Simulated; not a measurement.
Harmonic frequencies (cm⁻¹) at PBE0-D4/def2-TZVP from the program: 46, 98, 122, 135, 245, 330, 525, 577, 692, 701, 702, 713, 728, 867, 926, 935, 940, 951, 958, 987, 999, 1185, 1418, 1450, 1810, 2164, 2218, 2221, 2238, 2250, 2252, 3022, 3622.

Each molecule was computed in one conformer, which needn't be the lowest.

Task: Which molecule is it?
A. `C=N[SiH2]N[SiH3]`
B. `CBCCO`
C. `N[SiH2]N1C[SiH2]1`
D. `[SiH3]/N=C\N[SiH3]`

Result: D.

Wall-clock times of runs on species here: PBE0-D4/def2-TZVP vibrational analysis (4 runs), 1.9 to 3.5 min each. They ran on 4 threads of various AMD EPYC, Arm Neoverse and Intel Xeon processors. Shared hosts; development build.
